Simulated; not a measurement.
Candidate structures and what became of them. C2H7FSi. Multiplicity 1 throughout.

Each start was first relaxed at a cheaper level, as named. Atoms are numbered as in the pre-relaxed start A:

```xyz
11

C     -1.3689     0.2414    -0.3301
C     -0.2624    -0.6307     0.2351
Si     1.4704     0.1396     0.1323
F     -1.3431     1.5146     0.2726
H     -1.2469     0.3938    -1.4152
H     -2.3690    -0.1809    -0.1388
H     -0.2453    -1.5798    -0.3272
H     -0.4794    -0.8903     1.2838
H      1.7239     0.6260    -1.2610
H      1.6357     1.2761     1.0854
H      2.4852    -0.9098     0.4631
```
Charge 0, spin multiplicity 1.

Calculation: frozen-core MP2/def2-TZVP, restricted.

```tsv
	start	first stationary point	final structure	point group	ΔE (kcal/mol)
A	FCC[SiH3]; pre-relaxed with PBE/def2-TZVP	minimum	same bonds	C1	68.3
B	C[SiH](C)F; pre-relaxed with PBE/def2-TZVP	minimum	same bonds	Cs	0.0
C	C[C@@H](F)[SiH3]; pre-relaxed with PBE/def2-TZVP	minimum	same bonds	C1	72.2
D	C[SiH2]CF; pre-relaxed with PBE/def2-TZVP	minimum	same bonds	C1	64.8
E	CC[SiH2]F; pre-relaxed with PBE/def2-TZVP	minimum	same bonds	C1	14.8
```

ΔE is the electronic energy of the final structure above the lowest one found. Bonds are judged by distance (1.2 times the sum of covalent radii, 1.32 for bridging hydrogen, 1.5 where pieces are held stiffly; atoms across a flat four-ring of two O, N, S or halogen bridges, and doubly bridged s-block atoms, are not joined). These are local relaxations, not a global search. Each isomer stands in the conformation that its start led to.
